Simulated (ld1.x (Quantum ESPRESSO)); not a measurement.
**PBEsol RRKJ dataset for thorium, scalar-relativistic all-electron reference.**

```json
{
 "Element": "thorium (Th)",
 "Generator": "ld1.x (Quantum ESPRESSO) 7.5",
 "Type": "norm-conserving RRKJ (Kleinman–Bylander form)",
 "Functional": "PBEsol",
 "Relativity": "scalar-relativistic",
 "Frozen core": "[Xe] 4f14 5d10 6s2",
 "Valence charge": "10",
 "Reference configuration": "5f0 6p6 6d2 7s2 7p0",
 "Partial waves": "6p (bound): rc 2.55 bohr; 6d (bound): rc 4.20 bohr; 5f (bound, empty): rc 1.35 bohr; 7s (bound): rc 3.00 bohr",
 "Local potential": "the s channel",
 "Core correction": "a·sin(br)/r model core inside 1.20 bohr",
 "rho0": "0.005"
}
```

All-electron outer shells of the reference configuration (PBEsol, scalar-relativistic, ld1.x):

```json
{"shell": "5d", "level (eV)": "-90.87", "outermost node (bohr)": "0.44", "outermost maximum (bohr)": "0.83"}
{"shell": "6s", "level (eV)": "-45.96", "outermost node (bohr)": "0.81", "outermost maximum (bohr)": "1.40"}
{"shell": "6p", "level (eV)": "-23.35", "outermost node (bohr)": "0.93", "outermost maximum (bohr)": "1.67"}
{"shell": "7s", "level (eV)": "-4.45", "outermost node (bohr)": "1.82", "outermost maximum (bohr)": "3.53"}
{"shell": "5f", "level (eV)": "-3.84", "outermost node (bohr)": "0.46", "outermost maximum (bohr)": "1.15"}
{"shell": "6d", "level (eV)": "-3.10", "outermost node (bohr)": "1.13", "outermost maximum (bohr)": "2.43"}
{"shell": "7p", "level (eV)": "-1.23", "outermost node (bohr)": "2.27", "outermost maximum (bohr)": "4.83"}
```

Results:

* Cutoffs needed: 21 Ry and 30 Ry (the cutoffs (Ry, on a coarse ladder) from which the occupation-weighted sum of valence levels, in a spherical-Bessel basis at the reference potential, stays within 10 and 1 mRy of its value at 400 Ry) The cutoffs count occupied waves only; the empty 5f level needs 80 Ry at the loose tolerance.
* Ghost test: no extra level below or beside the all-electron valence levels (p, d, f, s tested) (spherical-Bessel basis up to 400 Ry, 20 bohr box)
* Largest excitation error: -502 meV (all-electron minus pseudo) for 5f0 6p6 6d2 7s0 7p1, out of 7 test configurations

Generation and tests took about 3 s on one core of a shared server CPU.
